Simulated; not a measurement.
Reactions of `N[Si](O)([SiH3])Cl`.

Program: an electronic-structure code. Geometries: PBE0-D4/def2-TZVP. ΔE: electronic, gas phase. CCSD(T)/CBS adds triple-zeta CCSD(T) − MP2 to the extrapolated MP2 energy (def2 sets, frozen cores). This one scheme is used for every species. DFT in def2-TZVPP. Open shells (•) are unrestricted, without spin–orbit coupling. One conformer a species, not always the lowest.

```csv
reaction,B97M-V (eV),CCSD(T)/CBS(def2) (eV)
`N[Si](O)([SiH3])Cl` → `[OH]`• + `N[Si]([SiH3])Cl`•,5.49,5.70
`N[Si](O)([SiH3])Cl` + H₂ → `O[SiH]([SiH3])Cl` + NH₃,0.48,0.49
`N[Si](O)([SiH3])Cl` → `N[SiH3]` + `O[Si]Cl`,1.62,1.60
`N[Si](O)([SiH3])Cl` + H₂S → `O[Si]([SiH3])(S)Cl` + NH₃,-0.04,-0.03
`N[Si](O)([SiH3])Cl` + HCl → `N[Si]([SiH3])(Cl)Cl` + H₂O,0.04,-0.01
`N[Si](O)([SiH3])Cl` + `N[SiH2]F` → `F[SiH2]N[SiH3]` + `N[SiH](O)Cl`,-0.56,-0.65
`N[Si](O)([SiH3])Cl` + H₂S → `N[Si](O)(S)Cl` + SiH₄,-0.76,-0.77
`N[Si](O)([SiH3])Cl` + H₂ → `N[SiH](O)Cl` + SiH₄,-0.30,-0.32
`N[Si](O)([SiH3])Cl` + NH₃ → `N[Si](N)([SiH3])Cl` + H₂O,0.44,0.37
`N[Si](O)([SiH3])Cl` + `CC(C)N` → `CC(C)[SiH3]` + `N[Si](N)(O)Cl`,-1.36,-1.40
```

Largest T1 diagnostic: 0.015, for `N[Si]([SiH3])Cl`•.

Wall-clock times of runs on species here: PBE0-D4/def2-TZVP vibrational analysis (22 runs), 0.15 s to 3.4 min each. They ran on 2 to 4 threads of various AMD EPYC, Arm Neoverse and Intel Xeon processors (where recorded), plus one NVIDIA H100 GPU for one of the runs. Some shared hosts and GPUs; development build.
